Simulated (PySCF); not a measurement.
# Excitation energies in several basis sets

Compound: C2H10AsNSi.
InChI=1S/C2H10AsNSi/c1-2-3-5-4/h3H,2,4-5H2,1H3

TDDFT with PBE0 (PySCF), vertical singlets, core orbitals frozen in the response, spherical d and f functions. The structure is a single PBE0-D3(BJ)/def2-SVP conformer in the gas phase; no vibrational or solvent corrections. The PBE0/6-31G* calculation is non-relativistic and has no spin–orbit coupling, an omission that weighs most on arsenic.

Task: Compare 6-31G*, def2-SVP, def2-SVPD and def2-TZVP for this molecule.

Result: 

| basis | functions | diffuse | S1 (eV) | S2 (eV) | S3 (eV) | S4 (eV) | S5 (eV) | LUMO (eV) | α (au) |
| --- | --- | --- | --- | --- | --- | --- | --- | --- | --- |
| 6-31G* | 112 | no | 5.80 | 6.22 | 6.53 | 6.88 | 7.17 | 0.38 | 79.8 |
| def2-SVP | 142 | no | 5.86 | 6.22 | 6.39 | 6.90 | 7.15 | 0.43 | 82.7 |
| def2-SVPD | 202 | yes | 5.58 | 5.80 | 6.05 | 6.50 | 6.59 | -0.08 | 96.1 |
| def2-TZVP | 238 | no | 5.60 | 5.94 | 6.12 | 6.68 | 6.77 | 0.05 | 91.9 |

States are compared by their number. Against the only diffuse basis here (def2-SVPD, itself not a converged limit), sets without diffuse functions differ by up to 0.28 eV in S1 and 0.58 eV in S5. State by state, the largest deviation of a set without diffuse functions is S1 0.28, S2 0.42, S3 0.48, S4 0.40, S5 0.58 eV. The same number needn't mean the same state in each row. Against def2-SVPD the polarisability deviates by -17% in 6-31G*, -14% in def2-SVP, -4% in def2-TZVP.

Wall time of the runs with 15 atoms in the input: TDDFT PBE0/6-31G*, 14 s; TDDFT PBE0/def2-SVP, 19 s; TDDFT PBE0/def2-TZVP, 42 s; TDDFT PBE0/def2-SVPD, 2.1 min. They ran on one thread of Arm Neoverse V1. This isn't a like-for-like benchmark. The hosts were shared with other jobs.
